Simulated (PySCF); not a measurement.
Atom-mapped SMILES (the numbers label the heavy atoms): `[GeH3:1][c:2]1[cH:3][cH:4][cH:5][o:6]1`. Each H is labelled by its parent atom.

Geometry: PBE0-D3(BJ)/def2-SVP; GIAO shifts from PySCF, gas phase, non-relativistic, averaged over equivalent atoms.

At PBE0/def2-SVP (132 basis functions, 12 s wall time on 1 thread of an Arm Neoverse V1, shared host):
```
 atoms  δ (ppm)
   Ge1   -245.4
    C2    144.6
    C5    142.9
    C3    121.3
    C4    108.8
    O6    302.4
 H(C5)     7.31
 H(C3)     6.68
 H(C4)     6.30
H(Ge1)     4.45
```

δ = σ(ref) − σ, references computed at the same level: GeMe4 for 73Ge (1458.15 ppm); TMS for 13C (193.72 ppm) and 1H (31.34 ppm); 17O (343.04 ppm) against H2O.

Q: Predict the values at OPBE/pcSseg-1 on the same geometry.

A: 
```tsv
atoms	δ at OPBE/pcSseg-1	change
Ge1	-250.6	-5.2
C2	141.9	-2.7
C5	142.2	-0.7
C3	120.5	-0.8
C4	108.9	+0.1
O6	313.9	+11.5
H(C5)	7.65	+0.34
H(C3)	6.85	+0.17
H(C4)	6.50	+0.20
H(Ge1)	4.42	-0.03
```

Chemical shifts δ = σref − σ; GeMe4 for 73Ge (1291.51 ppm); 13C (185.13 ppm) and 1H (31.23 ppm) against TMS; H2O for 17O (332.03 ppm), all at this level.

The largest change is at O6 (aromatic ring oxygen). Cost: 156 basis functions, 22 s wall time on 1 thread of an Arm Neoverse V1, shared host. The order of the carbon signals changes between the two levels.

Relativistic effects, spin–orbit coupling among them, are left out; they matter for Ge and for the light atoms bonded to it. Unscaled 17O shifts of doubly bonded oxygen tend to come out too high, by tens of ppm or more. Experimental scales use liquid or dissolved standards, which lie at an offset from isolated H2O (liquid H2O: subtract about 36 ppm).
